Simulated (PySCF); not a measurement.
Computed with TPSSh-D3(BJ)/def2-TZVP // BP86-D3(BJ)/def2-SVP in PySCF. All species are isolated molecules in the gas phase. One relaxed conformer stands for a flexible species; it need not be the lowest. 

Reference species: [Ti(OCH3)4] (neutral, multiplicity 1).

```
Quantity                                                        Value
------------------------------------------------------------  -------
charge on the central atom (Mulliken)                          1.56 e
mean distance from the central atom to its bonded neighbours  1.803 Å
HOMO–LUMO gap                                                 5.54 eV
coordination number                                                 4
```

Changed species: [Cr(=O)2(OCH3)2] (M = Cr, dioxo; the reference has M = Ti).

Q: What does the change do to the charge on the central atom (Mulliken), mean distance from the central atom to its bonded neighbours, HOMO–LUMO gap and coordination number?

A: the charge on the central atom (Mulliken) falls by 0.19 e, to 1.37 e; the mean distance from the central atom to its bonded neighbours falls by 0.143 Å, to 1.660 Å; the HOMO–LUMO gap falls by 1.64 eV, to 3.90 eV; the coordination number stays essentially unchanged.
